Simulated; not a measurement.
Species: Rh III. Configuration: [Ar] 3d10 4s1 4p6 4d7 5d1 (not the ground configuration).

Method: Dirac Kohn-Sham, PBE, spin-unpolarised, spherical densities, point nucleus; open shells are shared between the two j in proportion to 2j + 1; computed with a radial shooting solver on a logarithmic mesh with Libxc functionals.

Energy parts (eV):
| part | energy |
|---|---|
| total | -130080.014 |
| kinetic | 135610.461 |
| electron-nucleus | -313580.013 |
| Hartree | 51634.043 |
| exchange-correlation | -3744.504 |

Orbitals (lengths in bohr, moments of r in powers of bohr; <r^-3> diverges for s and p1/2):
\begin{tabular}{lrrrrr}
orbital & occ. & eigenvalue (eV) & <r^-3> & <r^2> & small-component weight \\ \hline
1s1/2 & 2 & -23061.48 & - & 0.001438 & 2.71e-02 \\
2s1/2 & 2 & -3371.518 & - & 0.02368 & 5.62e-03 \\
2p1/2 & 2 & -3124.111 & - & 0.01777 & 5.63e-03 \\
2p3/2 & 4 & -2979.467 & 3021 & 0.01911 & 5.43e-03 \\
3s1/2 & 2 & -630.2213 & - & 0.1745 & 1.55e-03 \\
3p1/2 & 2 & -533.3811 & - & 0.1706 & 1.50e-03 \\
3p3/2 & 4 & -508.4823 & 528.1 & 0.1800 & 1.44e-03 \\
3d3/2 & 4 & -337.0591 & 79.70 & 0.1620 & 1.33e-03 \\
3d5/2 & 6 & -332.1474 & 75.42 & 0.1649 & 1.31e-03 \\
4s1/2 & 1 & -113.7889 & - & 1.061 & 3.87e-04 \\
4p1/2 & 2 & -83.9451 & - & 1.232 & 3.37e-04 \\
4p3/2 & 4 & -79.8656 & 86.68 & 1.300 & 3.23e-04 \\
4d3/2 & 2.8 & -34.4462 & 8.447 & 2.134 & 2.08e-04 \\
4d5/2 & 4.2 & -33.9381 & 7.943 & 2.175 & 2.04e-04 \\
5s1/2 & 0 & -23.9092 & - & 7.102 & 7.00e-05 \\
5p1/2 & 0 & -17.5511 & - & 9.898 & 5.08e-05 \\
5p3/2 & 0 & -17.0786 & 10.06 & 10.39 & 4.86e-05 \\
5d3/2 & 0.4 & -9.4771 & 0.7459 & 22.08 & 2.50e-05 \\
5d5/2 & 0.6 & -9.4322 & 0.7113 & 22.29 & 2.49e-05 \\
4f5/2 & 0 & -5.9586 & 0.02978 & 31.81 & 1.16e-05 \\
4f7/2 & 0 & -5.9579 & 0.02966 & 31.82 & 1.16e-05 \\
\end{tabular}

The highest occupied level is 5d5/2 at -9.432 eV. The configuration is held as typed, so some empty levels lie below it. The density falls to 0.001 e/bohr^3 at r = 4.63 bohr.

Run time: the calculation behind this took 0.13 s of wall time on one thread (processor not recorded).
